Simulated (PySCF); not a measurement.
# Nuclear quadrupole coupling in `N#C[C@H](COC=O)C(=O)[O-]`

Species: C5H4NO4 (charge -1).
Structure used (GFN2-xTB), in Å, numbered top down from 1:
```xyz
14
C5H4NO4 angstrom
N     -1.104    2.203   -1.677
C     -0.918    1.411   -0.862
C     -0.738    0.434    0.144
C      0.288   -0.617   -0.220
O      1.561   -0.029   -0.581
C      2.550   -0.092    0.268
O      2.598   -0.646    1.332
C     -2.233   -0.370    0.329
O     -2.916    0.129    1.200
O     -2.356   -1.319   -0.421
H     -0.531    0.908    1.107
H      0.441   -1.305    0.616
H     -0.056   -1.169   -1.098
H      3.412    0.462   -0.159
```

Field gradients from the PBE0/pcSseg-1 density (PySCF, non-relativistic), principal values in atomic units, ordered |Vxx| ≤ |Vyy| ≤ |Vzz|:

```json
{"atom": "N1", "Vxx": "0.3181", "Vyy": "0.5296", "Vzz": "-0.8478"}
{"atom": "O5", "Vxx": "-0.6170", "Vyy": "-0.9370", "Vzz": "1.5540"}
{"atom": "O7", "Vxx": "0.6562", "Vyy": "0.9160", "Vzz": "-1.5721"}
{"atom": "O9", "Vxx": "0.4202", "Vyy": "0.9009", "Vzz": "-1.3210"}
{"atom": "O10", "Vxx": "0.3510", "Vyy": "0.8931", "Vzz": "-1.2442"}
```

**Question.** Find the asymmetry η = (Vxx − Vyy)/Vzz and the couplings χ = eQV/h (234.96 MHz × Q in barn × V in au), with Q(14N) = 0.02044 b, Q(17O) = −0.0256 b.

**Answer.** 
| atom | environment | nucleus | η | χzz (MHz) | χxx (MHz) | χyy (MHz) |
| --- | --- | --- | --- | --- | --- | --- |
| N1 | nitrile nitrogen | 14N | 0.25 | -4.072 | 1.528 | 2.544 |
| O5 | ester single-bonded oxygen | 17O | 0.21 | -9.35 | 3.71 | 5.64 |
| O7 | ester carbonyl oxygen | 17O | 0.17 | 9.46 | -3.95 | -5.51 |
| O9 | carboxylate oxygen | 17O | 0.36 | 7.95 | -2.53 | -5.42 |
| O10 | carboxylate oxygen | 17O | 0.44 | 7.48 | -2.11 | -5.37 |

The tensor is traceless: Vxx + Vyy + Vzz = 0.

**Question.** What is Vzz at N1 in SI units (1 au = 9.71736 × 10²¹ V/m²)?

**Answer.** -0.8478 au = -8.238 × 10²¹ V/m².

**Question.** And the gradient at the other heavy atoms, for which no coupling is worked out here?

**Answer.** 
```csv
atom,environment,Vzz (au),η
C2,nitrile carbon,-0.448,0.02
C3,sp3 carbon next to a carbonyl,0.173,0.76
C4,sp3 carbon bound to oxygen,0.549,0.26
C6,ester carbonyl carbon,0.404,0.77
C8,carboxylate carbon,-0.379,0.61
```

**Question.** What couplings would deuterons (Q(2H) = 0.00286 b) have in place of the hydrogens, at this geometry?

**Answer.** 
```tsv
atom	bonded to	bond length (Å)	Vzz (au)	η	χzz (kHz)
H11	C3	1.093	0.3041	0.09	204
H12	C4	1.093	0.2878	0.08	193
H13	C4	1.093	0.2895	0.02	195
H14	C6	1.110	0.2688	0.03	181
```

Isolated species at its GFN2-xTB geometry (one conformer only). The pcSseg-1 basis has no diffuse functions, a weakness for an anion. GFN2-xTB bond lengths can be off by several hundredths of an ångström, more for odd bonds, and the gradients follow them. With a basis this small, the couplings can be 20 % off.

These values come from a run that also computed NMR shieldings. On Arm Neoverse V2, one thread, shared host with 32 logical CPUs at a one-minute load of 28, this took 28 s wall and 0.83 GiB of memory at its peak.
